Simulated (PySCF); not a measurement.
Isomers of C8H11N, mass 121.089 u with the commonest isotopes. Method used: PBE0-D3(BJ)/def2-SVP geometry optimisation, gas phase in PySCF 2.14.0. One conformer each, none proved a minimum here; rigid rotors.

Problem. Order these by out-of-plane moment Σ m c² = (Ia + Ib − Ic)/2, smallest first.
A. `[CH2:1]=[CH:2][C:3](=[CH2:4])/[CH:5]=[CH:6]/[CH:7]=[N:8]/[CH3:9]` with C1–C2–C3–C4 -154°, C2–C3–C5–C6 19°, C5–C6–C7–N8 -179°
B. `[CH3:1][CH:2]([CH3:3])[c:4]1[cH:5][cH:6][cH:7][cH:8][n:9]1` with C1–C2–C4–C5 118° (2-isopropylpyridine)
C. `[CH3:1][CH2:2][CH2:3][c:4]1[cH:5][cH:6][n:7][cH:8][cH:9]1` with C1–C2–C3–C4 180°, C2–C3–C4–C5 89° (4-propylpyridine)
D. `N#C[C@@H]1CC[C@H]2C[C@@H]1C2`

Solution. A (6.15 u·Å²), C (23.12 u·Å²), D (48.88 u·Å²), B (54.37 u·Å²).

Problem. Order these by rotational constant B, smallest first.
A. `N#C[C@@H]1CC[C@H]2C[C@@H]1C2`
B. `[CH3:1][CH:2]([CH3:3])[c:4]1[cH:5][cH:6][cH:7][cH:8][n:9]1` with C1–C2–C4–C5 118° (2-isopropylpyridine)
C. `[CH2:1]=[CH:2][C:3](=[CH2:4])/[CH:5]=[CH:6]/[CH:7]=[N:8]/[CH3:9]` with C1–C2–C3–C4 -154°, C2–C3–C5–C6 19°, C5–C6–C7–N8 -179°
D. `[CH3:1][CH2:2][CH2:3][c:4]1[cH:5][cH:6][n:7][cH:8][cH:9]1` with C1–C2–C3–C4 180°, C2–C3–C4–C5 89°

Solution. C (671.9 MHz), D (854.4 MHz), B (1133 MHz), A (1332 MHz).

Problem. Order these by radius of gyration √(Σ m r²/M), largest first.
A. `[CH2:1]=[CH:2][C:3](=[CH2:4])/[CH:5]=[CH:6]/[CH:7]=[N:8]/[CH3:9]` with C1–C2–C3–C4 -154°, C2–C3–C5–C6 19°, C5–C6–C7–N8 -179°
B. `[CH3:1][CH:2]([CH3:3])[c:4]1[cH:5][cH:6][cH:7][cH:8][n:9]1` with C1–C2–C4–C5 118°
C. `N#C[C@@H]1CC[C@H]2C[C@@H]1C2`
D. `[CH3:1][CH2:2][CH2:3][c:4]1[cH:5][cH:6][n:7][cH:8][cH:9]1` with C1–C2–C3–C4 180°, C2–C3–C4–C5 89° (4-propylpyridine)

Solution. A (2.699 Å), D (2.368 Å), B (2.110 Å), C (2.006 Å).

| SMILES | point group | Ia (u·Å²) | Ib (u·Å²) | Ic (u·Å²) | κ | μa (D) | μb (D) | μc (D) |
| --- | --- | --- | --- | --- | --- | --- | --- | --- |
| CCCc1ccncc1 | Cs | 110.75 | 591.53 | 656.02 | -0.96 | 2.72 | 0.00 | 0.46 |
| C=CC(=C)/C=C/C=N/C | C1 | 136.25 | 752.15 | 876.11 | -0.94 | 0.44 | 1.20 | 0.49 |
| CC(C)c1ccccn1 | Cs | 147.52 | 445.88 | 484.66 | -0.92 | 1.04 | 1.38 | 0.00 |
| N#C[C@@H]1CC[C@H]2C[C@@H]1C2 | C1 | 156.83 | 379.45 | 438.52 | -0.83 | 4.03 | 0.49 | 0.94 |

Run times: 4 timed runs behind this (PBE0-D3(BJ)/def2-SVP geometry optimisation; inputs of 20 atoms) needed 57 s to 8 min of wall time each, on one thread (processor not recorded).
